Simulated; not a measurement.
Reaction (formal exchange of groups at the Si–C bond): `C[SiH2]CF` + `CC(=N)CI` → `FC[SiH2]CI` + `CC(C)=N`

Isolated molecules relaxed with PBE0-D4/def2-TZVP; ΔE leaves out vibrations. CCSD(T)/CBS is the MP2 limit (def2-TZVPP, def2-QZVPP) plus CCSD(T) − MP2 in def2-TZVPP, frozen cores. DFT in def2-TZVPP. B3LYP here is the variant with VWN-RPA as its local correlation; programs differ in this. Elements past krypton have def2 core potentials. For I outer-core shells are correlated without core-valence functions, which leaves a few kJ/mol of doubt a bond. Each species was taken in one conformer, which may not be the lowest.

Task: Is it downhill or uphill in electronic energy at CCSD(T)/CBS, and by how much? (Estimate.)

Result: Computed: Nearly level: ΔE = +1.3 kJ/mol.

Task: What do these levels give: r2SCAN-D4, B3LYP-D4, PBE0, MP2/def2-TZVPP, CCSD(T)/def2-TZVPP, HF/def2-QZVPP? (Best estimate.)

Result: Computed: r2SCAN-D4 3.7, B3LYP-D4 3.3, PBE0 2.7, MP2/def2-TZVPP 4.3, CCSD(T)/def2-TZVPP 2.7, HF/def2-QZVPP -0.4 kJ/mol.

Largest T1 diagnostic among the species: 0.011.

Wall times of runs on species here: CCSD(T)/def2-TZVPP single point (4 runs), 7.5 s to 8.8 min each. They ran on 2 to 4 threads of various AMD EPYC, Arm Neoverse and Intel Xeon processors, plus one NVIDIA H100 GPU for one of the runs. Shared hosts and GPUs; development build.
